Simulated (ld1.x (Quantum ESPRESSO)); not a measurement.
**Logarithmic derivatives: Ga (Z = 31), RRKJ**

- Element: gallium (Ga)
- Generator: ld1.x (Quantum ESPRESSO) 7.5
- Type: norm-conserving RRKJ (Kleinman–Bylander form)
- Functional: PBE
- Relativity: fully relativistic
- Frozen core: [Ar]
- Valence charge: 13
- Reference configuration: 3d10 4s2 4p1
- Partial waves: 4s (bound): rc 1.55 bohr; 4p (bound): rc 2.25 bohr; 3d (bound): rc 0.60 bohr
- Local potential: the d channel
- Core correction: none

Open shells are filled in proportion to 2j + 1 (rel_dist='average').

The phase is arctan(r·u′/u) with u = r·R(r), unwrapped; energies in Ry, scanned from -3 to 5 Ry. A pole is an energy at which the radial function vanishes at the test radius. The pseudo phase is shifted by a multiple of π to meet the all-electron one at the reference energy, and phase errors are pseudo minus all-electron; the curves can meet again beyond the range given. Levels narrower than the energy grid can be missing from the lists of poles.

Question: For each channel, where are the poles, and over which energies does the pseudopotential scatter like the atom?

Answer:

| channel | radius (bohr) | reference energy (Ry) | poles, all-electron | poles, pseudo | unbroken range about the reference energy with phases within 0.05 rad | phase error 1 Ry above the reference energy (rad) |
| --- | --- | --- | --- | --- | --- | --- |
| s | 2.45 | -0.66 | 0.81 | -1.21, 0.86 | -1.1 to 3.4 | +0.006 |
| p1/2 | 2.45 | -0.20 | 1.94 | 1.86 | below 3.3 | -0.005 |
| p3/2 | 2.45 | -0.19 | 2.02 | 1.92 | below 3.2 | -0.006 |
| d3/2 | 2.45 | -1.43 | -1.38, 4.10 | -1.36, 4.11 | not even at the reference energy | +0.002 |
| d5/2 | 2.45 | -1.39 | -1.34, 4.11 | -1.36, 4.11 | not even at the reference energy | -0.001 |

Note: ghost states, extra bound levels that the all-electron valence spectrum of the same l lacks: s at -1091.8 eV, p3/2 at -455.3 eV, p1/2 at -451.1 eV, s at -16.3 eV. A true bound ghost makes a file unfit for plane-wave use. The potential misses its own reference levels by up to 0.3 eV.

Phases in the s channel:

```json
{"E (Ry)": "-3.00", "all-electron": "1.268", "pseudo": "4.408"}
{"E (Ry)": "-2.76", "all-electron": "1.245", "pseudo": "4.384"}
{"E (Ry)": "-2.52", "all-electron": "1.216", "pseudo": "4.354"}
{"E (Ry)": "-2.28", "all-electron": "1.179", "pseudo": "4.316"}
{"E (Ry)": "-2.04", "all-electron": "1.129", "pseudo": "4.263"}
{"E (Ry)": "-1.80", "all-electron": "1.056", "pseudo": "4.186"}
{"E (Ry)": "-1.56", "all-electron": "0.943", "pseudo": "4.062"}
{"E (Ry)": "-1.32", "all-electron": "0.749", "pseudo": "3.809"}
{"E (Ry)": "-1.08", "all-electron": "0.383", "pseudo": "0.435"}
{"E (Ry)": "-0.84", "all-electron": "-0.235", "pseudo": "-0.230"}
{"E (Ry)": "-0.60", "all-electron": "-0.811", "pseudo": "-0.810"}
{"E (Ry)": "-0.36", "all-electron": "-1.133", "pseudo": "-1.131"}
{"E (Ry)": "-0.12", "all-electron": "-1.307", "pseudo": "-1.303"}
{"E (Ry)": "0.12", "all-electron": "-1.412", "pseudo": "-1.407"}
{"E (Ry)": "0.36", "all-electron": "-1.483", "pseudo": "-1.477"}
{"E (Ry)": "0.60", "all-electron": "-1.535", "pseudo": "-1.528"}
{"E (Ry)": "0.84", "all-electron": "-1.575", "pseudo": "-1.568"}
{"E (Ry)": "1.08", "all-electron": "-1.609", "pseudo": "-1.601"}
{"E (Ry)": "1.32", "all-electron": "-1.639", "pseudo": "-1.631"}
{"E (Ry)": "1.56", "all-electron": "-1.667", "pseudo": "-1.657"}
{"E (Ry)": "1.80", "all-electron": "-1.694", "pseudo": "-1.683"}
{"E (Ry)": "2.04", "all-electron": "-1.721", "pseudo": "-1.708"}
{"E (Ry)": "2.28", "all-electron": "-1.750", "pseudo": "-1.734"}
{"E (Ry)": "2.52", "all-electron": "-1.781", "pseudo": "-1.762"}
{"E (Ry)": "2.76", "all-electron": "-1.817", "pseudo": "-1.794"}
{"E (Ry)": "3.00", "all-electron": "-1.861", "pseudo": "-1.831"}
{"E (Ry)": "3.24", "all-electron": "-1.915", "pseudo": "-1.875"}
{"E (Ry)": "3.48", "all-electron": "-1.986", "pseudo": "-1.932"}
{"E (Ry)": "3.72", "all-electron": "-2.085", "pseudo": "-2.007"}
{"E (Ry)": "3.96", "all-electron": "-2.233", "pseudo": "-2.114"}
{"E (Ry)": "4.20", "all-electron": "-2.469", "pseudo": "-2.275"}
{"E (Ry)": "4.44", "all-electron": "-2.843", "pseudo": "-2.531"}
{"E (Ry)": "4.68", "all-electron": "-3.331", "pseudo": "-2.929"}
{"E (Ry)": "4.92", "all-electron": "-3.758", "pseudo": "-3.415"}
```

Timing: the run behind this took 2 s (wall time) on one thread (processor not recorded).
